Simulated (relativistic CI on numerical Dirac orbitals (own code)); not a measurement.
**Inner-shell lines of Og CXIV**

These numbers are calculated, not measured: Dirac-Coulomb-Breit CI, separate exchange-only KLI orbitals for each configuration, model QED (radiative potential, 1s self-energy scaled to tabulated hydrogen-like ionisation energies up to Z = 110 and extrapolated), unscaled Slater integrals (own radial code, finite nucleus).

CI space: 1s²2s²2p, 1s2s²2p², 1s2s²2p3p, 1s²2s2p², 1s2s2p³, 1s2s2p²3p. Levels of other configurations are missing.

The table holds the strongest lines. The upper levels have an inner-shell vacancy. Auger decay, open to those above the ionisation limit, is not computed, and radiative decays to configurations outside the model are missing too. Absolute energies can be off by a few tenths of a per cent, so close lines can change order. LS names give the leading component, which can be well under half, for lower levels too. Brackets number the levels in order of energy.

| E (eV) | Upper | Lower | A (s⁻¹) | gA (s⁻¹) |
| --- | --- | --- | --- | --- |
| 176710.9 | 1s2s2p³ ⁴P°5/2 [12] | 1s²2s2p² ²D5/2 [5] | 5.73e+16 | 3.44e+17 |
| 176736.1 | 1s2s2p³ ⁴P°5/2 [12] | 1s²2s2p² ⁴P3/2 [4] | 6.53e+16 | 3.92e+17 |
| 176750.8 | 1s2s²2p² ⁴P1/2 [11] | 1s²2s²2p ²P°1/2 [1] | 1.25e+17 | 2.50e+17 |
| 176915.1 | 1s2s2p³ ⁴D°7/2 [20] | 1s²2s2p² ⁴P5/2 [8] | 8.21e+16 | 6.57e+17 |
| 176918.1 | 1s2s²2p² ²D5/2 [13] | 1s²2s²2p ²P°3/2 [3] | 8.29e+16 | 4.97e+17 |
| 176959.4 | 1s2s²2p² ⁴P3/2 [14] | 1s²2s²2p ²P°3/2 [3] | 8.31e+16 | 3.32e+17 |
| 192226.5 | 1s2s2p³ ²P°3/2 [16] | 1s²2s2p² ⁴P1/2 [2] | 8.33e+16 | 3.33e+17 |
| 192511.9 | 1s2s2p³ ⁴D°7/2 [20] | 1s²2s2p² ²D5/2 [5] | 2.94e+16 | 2.35e+17 |
| 192539.9 | 1s2s²2p² ⁴P3/2 [14] | 1s²2s²2p ²P°1/2 [1] | 5.96e+16 | 2.38e+17 |
| 192571.6 | 1s2s²2p² ²P1/2 [15] | 1s²2s²2p ²P°1/2 [1] | 1.15e+17 | 2.30e+17 |
| 192605.1 | 1s2s2p³ ⁶S°5/2 [21] | 1s²2s2p² ²D5/2 [5] | 6.05e+16 | 3.63e+17 |
| 192757.6 | 1s2s2p³ ⁴S°3/2 [22] | 1s²2s2p² ⁴P3/2 [4] | 9.18e+16 | 3.67e+17 |
| 192772.3 | 1s2s2p³ ²D°3/2 [27] | 1s²2s2p² ²D3/2 [6] | 1.02e+17 | 4.08e+17 |
| 192777.1 | 1s2s2p³ ⁴P°3/2 [23] | 1s²2s2p² ²D5/2 [5] | 6.59e+16 | 2.63e+17 |
| 192829.4 | 1s2s2p³ ⁴D°5/2 [24] | 1s²2s2p² ²D5/2 [5] | 4.68e+16 | 2.81e+17 |
| 193182.8 | 1s2s²2p² ²P3/2 [29] | 1s²2s²2p ²P°3/2 [3] | 1.73e+17 | 6.91e+17 |
| 193185.3 | 1s2s2p³ ²D°5/2 [31] | 1s²2s2p² ²D3/2 [6] | 4.04e+16 | 2.42e+17 |
| 193234.6 | 1s2s2p³ ⁴P°5/2 [48] | 1s²2s2p² ⁴P5/2 [8] | 8.16e+16 | 4.90e+17 |
| 193359.9 | 1s2s2p³ ²D°5/2 [31] | 1s²2s2p² ²D5/2 [5] | 4.00e+16 | 2.40e+17 |
| 193394.3 | 1s2s2p³ ²P°3/2 [49] | 1s²2s2p² ⁴P5/2 [8] | 1.25e+17 | 4.99e+17 |

Cost: the calculation behind this took 0.68 s of wall time on one thread (processor not recorded).
